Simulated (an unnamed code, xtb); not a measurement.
CH4CuNO: which of two structures lies lower

Structure a is a singlet given by its coordinates and structure b is a singlet given by its coordinates. Both are isolated molecules in the gas phase, relaxed with B3LYP/6-31G*.

a (Å):

```xyz
8

C     1.6615    0.2810    0.4718
Cu   -0.9342   -0.4208    0.1794
N     0.8475   -0.7181    0.5195
O     1.2470    1.5049    0.1858
H     0.2630    1.4155    0.0434
H     2.7320    0.2197    0.6552
H     1.3126   -1.5941    0.7513
H    -2.3262    0.0330   -0.1257
```

Close contacts (Å): C1–N3 1.29, C1–O4 1.32, Cu2–N3 1.84, C1–H6 1.09, Cu2–H5 2.20, Cu2–H8 1.50, N3–H7 1.02, O4–H5 1.00.

b (Å):

| atom | x (Å) | y (Å) | z (Å) |
| --- | --- | --- | --- |
| C | 2.3716 | 2.2411 | 1.2023 |
| Cu | 0.9804 | 0.7328 | 0.8488 |
| N | 1.0012 | 2.6303 | 0.8994 |
| O | 2.8021 | 2.2693 | 2.3421 |
| H | 3.0079 | 2.1885 | 0.3022 |
| H | 0.5727 | 3.1389 | 1.6733 |
| H | 0.8725 | 3.1172 | 0.0124 |
| H | 1.1652 | -0.7423 | 0.6651 |

Close contacts (Å): C1–Cu2 2.08, C1–N3 1.46, C1–O4 1.22, Cu2–N3 1.90, C1–H5 1.10, Cu2–H8 1.50, N3–H6 1.02, N3–H7 1.02.

Energies in hartree; the thermal terms are from B3LYP/6-31G* harmonic frequencies (ideal gas, rigid rotor, one conformer each, 298.15 K, 1 atm) and include the zero-point energy:

```
                                a            b
E, CCSD(T)/def2-TZVP  −1809.761357  −1809.745512
   zero-point energy      0.053962      0.053927
        H(298 K) − E      0.060210      0.060112
        G(298 K) − E      0.025047      0.025307
```

Question: Work out ΔE, ΔE₀, ΔH and ΔG for a → b in kJ/mol (1 Eh = 2625.50 kJ/mol) and the equilibrium ratio [b]/[a].

Answer: 1. ΔE = −1809.745512 − (−1809.761357) = +0.015845 Eh = +41.60 kJ/mol.
2. ΔE₀ = ΔE + ΔZPE = +0.015845 + (−0.000035) Eh = +41.51 kJ/mol.
3. ΔH = ΔE + (−0.000098) Eh = +41.34 kJ/mol.
4. ΔG = ΔE + (+0.000260) Eh = +42.28 kJ/mol, so ΔS = (ΔH − ΔG)/T = −3.2 J/(mol K).
5. kT = 0.9442 mEh, so K = [b]/[a] = exp(−ΔG/kT) = exp(−17.06) ≈ 3.9 × 10^−8.

Structure a is favoured at this temperature. An error of 4 kJ/mol in ΔG would change K by a factor of 5. B3LYP/6-31G* found them nearly level. Large T1 diagnostics make the coupled-cluster value less sure. Mirror images and further conformers aren't counted.

Other levels gave ΔE = +1.9 (B3LYP/6-31G*); +65.9 (HF/def2-TZVP); +40.2 (MP2/def2-TZVP) kJ/mol. The correlated steps freeze 8 core orbitals; the last core shell of Cu is correlated, in a basis made for valence electrons. Programs: unnamed code.

Hardware: 12 runs behind this (inputs of 8 atoms), on 2 threads of Arm Neoverse V2. The unnamed code was a development build.
